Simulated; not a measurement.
Reaction (formal exchange of groups at a C–C bond): `CCCCCCC` + `CCCCS` → `CCCCCCCCCCS` + CH₄

Isolated molecules relaxed with PBE0-D4/def2-TZVP; ΔE leaves out vibrations. CCSD(T)/CBS adds triple-zeta CCSD(T) − MP2 to the extrapolated MP2 energy (def2 sets, frozen cores). This one scheme is used for every species. DFT in def2-TZVPP. Each species was taken in one conformer, which may not be the lowest.

Problem. Is it downhill or uphill in electronic energy at CCSD(T)/CBS, and by how much? (Estimate.)

Solution. The calculation gave: Downhill: ΔE = -0.05 eV.

Problem. What do these levels give: r2SCAN-D4, CAM-B3LYP-D4, PBE-QIDH, r2SCAN, PBE0, CAM-B3LYP, MP2/def2-SVP, CCSD/def2-SVP, CCSD(T)/def2-SVP, MP2/def2-TZVPP, SCS-MP2/def2-TZVPP, MP2/CBS(def2)? (Estimate.)

Solution. The program gave: r2SCAN-D4 -0.03, CAM-B3LYP-D4 -0.02, PBE-QIDH -0.01, r2SCAN 0.00, PBE0 0.03, CAM-B3LYP 0.04, MP2/def2-SVP -0.04, CCSD/def2-SVP -0.01, CCSD(T)/def2-SVP -0.03, MP2/def2-TZVPP -0.06, SCS-MP2/def2-TZVPP -0.03, MP2/CBS(def2) -0.06 eV.

Largest T1 diagnostic among the species: 0.009.

Leaving LDA and LC-ωPBE aside and taking each functional with its dispersion term where it has one, the values, not all of them listed here, spread over 0.06 eV, from revPBE-D4 to B2PLYP. LDA lies −0.08 eV from PBE without D4. The D4 term adds −0.09 eV with B3LYP and −0.06 eV with PBE0; it sums over pairs of atoms, weighted by their polarisabilities, and B3LYP, whose exchange is more repulsive, gets the larger term. In def2-TZVPP, CCSD(T) changes the Hartree–Fock value by −0.14 eV (the triples alone add −0.02 eV) and MP2 changes it by −0.15 eV.

B3LYP here is the variant with VWN-RPA as its local correlation; programs differ in this.

Wall times of runs on species here (5 to 33 atoms): PBE0-D4/def2-TZVPP single point (4 runs), 0.25 to 4.6 s each on 2 to 11 threads, plus one NVIDIA H100 GPU for 2 of the runs; PBE0-D4/def2-TZVP vibrational analysis (2 runs), 1.7 s to 4.7 min each on 2 to 4 threads. They ran on AMD EPYC 7R13 or Arm Neoverse V1 (where recorded). Some hosts and some GPUs were shared with other jobs. The program was a development build.
